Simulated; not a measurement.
The numbers below are computed, except where a source is named.
A nucleus of charge 98.75 with 97 electrons, 97 electrons, occupied as [Rn] 5f11. Level of theory: Dirac Kohn-Sham, LDA (Slater exchange, Perdew-Wang correlation), spin-unpolarised, spherical densities, finite nucleus; open shells fill j = l - 1/2 first; Fermi nuclear charge, rms radius 5.85 fm (estimated from 0.836 A^(1/3) + 0.57 fm) (a radial shooting solver on a logarithmic mesh with Libxc functionals).

Radial electron density D(r) = 4 pi r^2 rho(r):

r (bohr)  D(r) (e/bohr)
0.00124           43.74
0.001667          60.84
0.002223          81.46
0.002988          105.7
0.004018          130.4
0.005402          150.4
0.007263          159.8
0.009765          155.7
0.01313           143.6
0.01765           139.6
0.02373           158.2
0.03165           186.9
0.04255           191.2
0.05721           165.1
0.07692           164.7
0.1034            191.5
0.139             161.7
0.1869            123.8
0.2513            142.5
0.3379            108.9
0.4507            57.31
0.6059            49.06
0.8147            36.87
1.095             21.60
1.473             12.23
1.98              5.126
2.662             1.305
3.579            0.1845
4.812           0.01388

D(r) has 4 maxima, at r = 0.00768, 0.0380, 0.107, 0.260 bohr, and minima at 0.0163, 0.0666, 0.187 bohr, inside which lie 2.11, 10.79, 30.24 electrons.

Time and hardware: the calculation behind this took 0.27 s on one thread (processor not recorded).
